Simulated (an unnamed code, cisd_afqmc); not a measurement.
System: C₂H₂Cl₂, charge 0, singlet. C2H2Cl2 ((E)-1,2-dichloroethene, SMILES Cl/C=C/Cl).
B3LYP-D3(BJ)/def2-TZVP minimum from the unnamed code:
```xyz
6

Cl     2.1224     0.3583    -0.0131
C      0.5508    -0.3656     0.0034
C     -0.5508     0.3656    -0.0034
Cl    -2.1224    -0.3583     0.0131
H      0.5535    -1.4450     0.0193
H     -0.5535     1.4450    -0.0193
```

Atomisation energy term by term, kcal/mol (programs: unnamed code, cisd_afqmc). Open shells are spin-unrestricted; no spin-orbit coupling. Cores are frozen in correlated methods. Rows without X2C or -DK are non-relativistic. AFQMC/CISD: phaseless, guided by CISD from CCSD amplitudes; bars are statistical, one sigma. Outlying blocks are dropped, and bars are widened where a walk drifts. Over all cases where full CI ran beside it in this data, AFQMC minus full CI had a median of +0.1 mEh and passed +0.4 mEh in a tenth of the cases. CBS(X,Y): correlation extrapolated as X^-3, Hartree-Fock from the larger set (Q,5: extrapolated as (X+1)exp(-9√X)). A bracket is a step between two methods taken in the basis named. '+ core + X2C': CCSD(T) terms for core correlation (cc-pwCVTZ, 1s frozen past Ne) and scalar relativity (cc-pVTZ-DK). For partners of very few electrons the exact lower level stands in for a higher one. The restricted determinant of C2H2Cl2 (Cl/C=C/Cl, singlet) is unstable towards broken spin symmetry in at least one set run.

| term | basis | kcal/mol |
|---|---|---|
| Hartree-Fock | CBS(cc-pV(Q+d)Z,cc-pV(5+d)Z) | 366.49 |
| CCSD correlation | CBS(cc-pV(Q+d)Z,cc-pV(5+d)Z) | 139.61 |
| (T) | CBS(cc-pV(Q+d)Z,cc-pV(5+d)Z) | 13.79 |
| CCSDT(Q) - CCSD(T) | cc-pV(D+d)Z | 0.59 |
| core correlation | cc-pwCVTZ | 2.63 |
| scalar relativity | X2C, cc-pVTZ-DK | -0.75 |
| sum: De |  | 522.4 |

The step beyond CCSD(T) by other levels: AFQMC/CISD in cc-pV(T+d)Z 1.10 ± 0.29 kcal/mol.
